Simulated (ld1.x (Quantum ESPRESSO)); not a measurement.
## Cm: PAW pseudisation with LDA (PZ), scalar-relativistic reference atom.

Cm, PAW, made with ld1.x (Quantum ESPRESSO) 7.5 (LDA (PZ), scalar-relativistic). Core [Xe] 4f14 5d10 5f7, reference 6s2 6p6 6d1 7s2 7p0. Waves: 6s (bound): rcut 1.90, rcutus 2.35 bohr; 7s (bound): rcut 1.90, rcutus 2.35 bohr; 6p (bound): rcut 2.25, rcutus 2.60 bohr; 7p (bound, empty): rcut 2.25, rcutus 2.60 bohr; 6d (bound): rcut 3.45, rcutus 3.70 bohr; 6d channel at 0.95 Ry: rcut 3.45, rcutus 3.70 bohr. Local part: all-electron potential smoothed inside 3.30 bohr (lloc = -1). Core correction: Bessel-smoothed model core, default radius (core density twice the valence density). Augmentation charge: BESSEL, radius 1.80 bohr.

Results:

```
Cutoffs needed                            : 15 Ry and 21 Ry (the cutoffs (Ry, on a coarse ladder) from which the occupation-weighted sum of valence levels, in a spherical-Bessel basis at the reference potential, stays within 10 and 1 mRy of its value at 400 Ry)
Ghost test                                : no extra level below or beside the all-electron valence levels (s, p, d, f tested) (spherical-Bessel basis up to 400 Ry, 20 bohr box)
Configuration tests                       : 2 of 9 tests not solved or not reliable; not counted: 6s2 6p6 6d1 7s0 7p0 (solver errors, printed error -575 eV); 6s2 6p6 6d0 7s0 7p0 (solver errors, printed error -492 eV)
Lowest eigenvalue of the overlap operator : 0.10 (p channel)
```

Generation and tests took about 4.7 s on one core of a shared server CPU.
